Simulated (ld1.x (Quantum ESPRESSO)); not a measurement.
**Building the ultrasoft potential for C (Z = 6) (PBE, non-relativistic).**

Input for ld1.x (Quantum ESPRESSO) 7.5:

```
&input
   title='C', zed=6., rel=0, dft='PBE', iswitch=3,
   config='[He] 2s2 2p2',
   nld=2, rlderiv=2.35, eminld=-3.0, emaxld=5.0, deld=0.02
 /
 &inputp
   pseudotype=3, tm=.true., lloc=-2, rcloc=0.75,
   nlcc=.true., new_core_ps=.true., rcore=1.00,
   which_augfun='PSQ', rmatch_augfun_nc=.true.,
   file_pseudopw='C.UPF', file_wfcaegen='ae.wfc', file_wfcncgen='nc.wfc', file_beta='beta', file_chi='chi', file_wfcusgen='us.wfc'
 /
4
2S  1  0   2.00   0.00  0.90  1.00  0.0
2S  1  0   0.00   0.40  0.90  1.00  0.0
2P  2  1   2.00   0.00  1.55  2.15  0.0
2P  2  1   0.00   0.20  1.55  2.15  0.0
 &test
   configts(1)='2s2 2p2'
 /
```

Command:

```bash
ld1.x < C.in > C.out
```

Resulting log (shortened: banner, matrices, multipoles, cross overlaps and the repeated all-electron block are left out):

```
Program LD1 v.7.5
     --------------------------- All-electron run ----------------------------

     C

     atomic number is  6.00
     dft =PBE   lsd =0 sic =0 latt =0  beta=0.20 tr2=1.0E-14
     Exchange-correlation= PBE
                           (   1   4   3   4   0   0   0)
     mesh =1073 r(mesh) = 100.30751 a.u. xmin = -7.00 dx = 0.01250
     1 Ry =  13.60569312 eV

     n l     nl                  e(Ry)          e(Ha)          e(eV)
     1 0     1S 1( 2.00)       -20.0841       -10.0421      -273.2582
     2 0     2S 1( 2.00)        -1.0098        -0.5049       -13.7391
     2 1     2P 1( 2.00)        -0.3887        -0.1944        -5.2888

     final scf error:  9.1E-15 reached in  35 iterations

     Etot =     -75.496848 Ry,     -37.748424 Ha,   -1027.186944 eV

     Ekin =      75.233286 Ry,      37.616643 Ha,    1023.600998 eV
     Encl =    -175.955993 Ry,     -87.977997 Ha,   -2394.003250 eV
     Eh   =      35.376254 Ry,      17.688127 Ha,     481.318457 eV
     Exc  =     -10.150394 Ry,      -5.075197 Ha,    -138.103149 eV

     normalization and overlap integrals

     s(1S/1S) =  1.000000  <r> =   0.2708  <r2> =    0.0994  r(max) =   0.1730
     s(2S/2S) =  1.000000  <r> =   1.5723  <r2> =    2.9943  r(max) =   1.2162
     s(2P/2P) =  1.000000  <r> =   1.7997  <r2> =    4.2578  r(max) =   1.2011

     ------------------------ End of All-electron run ------------------------

     --------------------- Generating US pseudopotential ---------------------

      Generating local potential from pseudized AE potential:
      Matching radius rcloc =   0.7500
      Enforcing V''(0)=0 (lloc=-2)

      Local pseudo, rcloc= 0.747 Estimated cut-off energy=    47.00 Ry

      Computing core charge for nlcc:

       r > 1.01 : true rho core
      Core charge pseudized with two Bessel functions
      Integrated core pseudo-charge :   0.15
      Wfc-us  2S rcutus= 1.008  Estimated cut-off energy=    41.83 Ry
      Wfc-us  2S rcutus= 1.008  Estimated cut-off energy=    43.88 Ry
      Wfc-us  2P rcutus= 2.135  Estimated cut-off energy=    17.26 Ry
      Wfc-us  2P rcutus= 2.135  Estimated cut-off energy=    22.21 Ry

     Q pseudized with Bessel functions
     Expected ecutrho=     224.9949 due to l1=  0   l2=  1

     ------------------- End of pseudopotential generation -------------------

     Computing logarithmic derivative in   2.34435
     Computing logarithmic derivative in   2.34435
     Computing the partial wave expansion
     R is outside the sphere for l=    0 j= 0.00
     R is outside the sphere for l=    0 j= 0.00
     R is outside the sphere for l=    1 j= 0.00
     R is outside the sphere for l=    1 j= 0.00

     ---------------------- Testing the pseudopotential ----------------------

     C

     atomic number is  6.00   valence charge is  4.00
     dft =PBE   lsd =0 sic =0 latt =0  beta=0.20 tr2=1.0E-14
     mesh =1073 r(mesh) = 100.30751 xmin = -7.00 dx = 0.01250

     n l     nl             e AE (Ry)        e PS (Ry)    De AE-PS (Ry)
     1 0     2S   1( 2.00)       -1.00980       -1.00980        0.00000
     2 1     2P   1( 2.00)       -0.38872       -0.38872        0.00000

     eps = 3.2E-19  iter =  1

     Etot =     -75.496848 Ry,     -37.748424 Ha,   -1027.186944 eV
     Etotps =   -10.876062 Ry,      -5.438031 Ha,    -147.976363 eV

     Ekin =       4.256317 Ry,       2.128159 Ha,      57.910144 eV
     Encl =     -23.896381 Ry,     -11.948191 Ha,    -325.126830 eV
     Ehrt =       8.747750 Ry,       4.373875 Ha,     119.019208 eV
     Ecxc =      -3.025553 Ry,      -1.512777 Ha,     -41.164750 eV
     (Ecc =      -0.121138 Ry,      -0.060569 Ha,      -1.648170 eV)
     Epseu=       3.041805 Ry,       1.520902 Ha,      41.385865 eV

     ---------------------- End of pseudopotential test ----------------------
```

Generation and configuration tests took about 0.66 s on one core of a shared server CPU.
